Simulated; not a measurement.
Species: Rf4+. Configuration: [Rn] 5f13.5 6d0.5 (fractional occupations, a model configuration).

All-electron calculation, non-relativistic Kohn-Sham, r2SCAN, spin-polarised, spherical densities, point nucleus; open shells are filled with parallel spins first (spin-orbit coupling, left out, can overturn this in heavy ions); meta-GGA in the generalised Kohn-Sham scheme; relativity is left out, which matters for an element this heavy. Program: a radial shooting solver on a logarithmic mesh with Libxc functionals.

Energy parts (eV):
total: -934411.03
kinetic: 934247.51
electron-nucleus: -2213269.12
Hartree: 359098.60
exchange-correlation: -14488.02

Orbitals (lengths in bohr, moments of r in powers of bohr; r(max) is where P^2 peaks):
[
 {"orbital": "1s up", "occ.": "1", "eigenvalue (eV)": "-129740.2", "r(max)": "0.009651", "<r>": "0.01453"},
 {"orbital": "1s down", "occ.": "1", "eigenvalue (eV)": "-129740.2", "r(max)": "0.009651", "<r>": "0.01453"},
 {"orbital": "2s up", "occ.": "1", "eigenvalue (eV)": "-23135.57", "r(max)": "0.05202", "<r>": "0.06052"},
 {"orbital": "2s down", "occ.": "1", "eigenvalue (eV)": "-23135.53", "r(max)": "0.05202", "<r>": "0.06052"},
 {"orbital": "2p up", "occ.": "3", "eigenvalue (eV)": "-22470.18", "r(max)": "0.04022", "<r>": "0.05097"},
 {"orbital": "2p down", "occ.": "3", "eigenvalue (eV)": "-22470.16", "r(max)": "0.04022", "<r>": "0.05097"},
 {"orbital": "3s up", "occ.": "1", "eigenvalue (eV)": "-6108.673", "r(max)": "0.1395", "<r>": "0.1492"},
 {"orbital": "3s down", "occ.": "1", "eigenvalue (eV)": "-6108.475", "r(max)": "0.1395", "<r>": "0.1492"},
 {"orbital": "3p up", "occ.": "3", "eigenvalue (eV)": "-5774.961", "r(max)": "0.1304", "<r>": "0.1411"},
 {"orbital": "3p down", "occ.": "3", "eigenvalue (eV)": "-5774.783", "r(max)": "0.1304", "<r>": "0.1411"},
 {"orbital": "3d up", "occ.": "5", "eigenvalue (eV)": "-5151.952", "r(max)": "0.1012", "<r>": "0.1217"},
 {"orbital": "3d down", "occ.": "5", "eigenvalue (eV)": "-5151.817", "r(max)": "0.1012", "<r>": "0.1217"},
 {"orbital": "4s up", "occ.": "1", "eigenvalue (eV)": "-1676.140", "r(max)": "0.2992", "<r>": "0.3111"},
 {"orbital": "4s down", "occ.": "1", "eigenvalue (eV)": "-1676.108", "r(max)": "0.2992", "<r>": "0.3111"},
 {"orbital": "4p up", "occ.": "3", "eigenvalue (eV)": "-1514.628", "r(max)": "0.2950", "<r>": "0.3088"},
 {"orbital": "4p down", "occ.": "3", "eigenvalue (eV)": "-1514.584", "r(max)": "0.2950", "<r>": "0.3088"},
 {"orbital": "4d up", "occ.": "5", "eigenvalue (eV)": "-1212.198", "r(max)": "0.2812", "<r>": "0.3013"},
 {"orbital": "4d down", "occ.": "5", "eigenvalue (eV)": "-1212.122", "r(max)": "0.2813", "<r>": "0.3013"},
 {"orbital": "4f up", "occ.": "7", "eigenvalue (eV)": "-789.3039", "r(max)": "0.2335", "<r>": "0.2813"},
 {"orbital": "4f down", "occ.": "7", "eigenvalue (eV)": "-789.1612", "r(max)": "0.2335", "<r>": "0.2813"},
 {"orbital": "5s up", "occ.": "1", "eigenvalue (eV)": "-408.6812", "r(max)": "0.5969", "<r>": "0.6233"},
 {"orbital": "5s down", "occ.": "1", "eigenvalue (eV)": "-408.1763", "r(max)": "0.5968", "<r>": "0.6233"},
 {"orbital": "5p up", "occ.": "3", "eigenvalue (eV)": "-340.8269", "r(max)": "0.6092", "<r>": "0.6427"},
 {"orbital": "5p down", "occ.": "3", "eigenvalue (eV)": "-340.3132", "r(max)": "0.6091", "<r>": "0.6426"},
 {"orbital": "5d up", "occ.": "5", "eigenvalue (eV)": "-219.3128", "r(max)": "0.6375", "<r>": "0.6925"},
 {"orbital": "5d down", "occ.": "5", "eigenvalue (eV)": "-218.7842", "r(max)": "0.6374", "<r>": "0.6925"},
 {"orbital": "5f up", "occ.": "7", "eigenvalue (eV)": "-71.3711", "r(max)": "0.7124", "<r>": "0.8673"},
 {"orbital": "5f down", "occ.": "6.5", "eigenvalue (eV)": "-70.8226", "r(max)": "0.7123", "<r>": "0.8669"},
 {"orbital": "6s up", "occ.": "1", "eigenvalue (eV)": "-89.1106", "r(max)": "1.262", "<r>": "1.376"},
 {"orbital": "6s down", "occ.": "1", "eigenvalue (eV)": "-88.5958", "r(max)": "1.262", "<r>": "1.375"},
 {"orbital": "6p up", "occ.": "3", "eigenvalue (eV)": "-69.0281", "r(max)": "1.361", "<r>": "1.509"},
 {"orbital": "6p down", "occ.": "3", "eigenvalue (eV)": "-68.4683", "r(max)": "1.360", "<r>": "1.506"},
 {"orbital": "6d up", "occ.": "0.5", "eigenvalue (eV)": "-38.5433", "r(max)": "1.672", "<r>": "1.930"},
 {"orbital": "6d down", "occ.": "0", "eigenvalue (eV)": "-37.7432", "r(max)": "1.665", "<r>": "1.917"},
 {"orbital": "7s up", "occ.": "0", "eigenvalue (eV)": "-29.6513", "r(max)": "2.839", "<r>": "3.007"},
 {"orbital": "7s down", "occ.": "0", "eigenvalue (eV)": "-28.5450", "r(max)": "2.840", "<r>": "3.034"},
 {"orbital": "7p up", "occ.": "0", "eigenvalue (eV)": "-24.2769", "r(max)": "3.211", "<r>": "3.412"}
]

The highest occupied level is 6d up at -38.543 eV. The density falls to 0.001 e/bohr^3 at r = 3.21 bohr. Virial ratio -V/T = 2.00018.

The run behind this needed 0.38 s of wall time on one thread (processor not recorded).
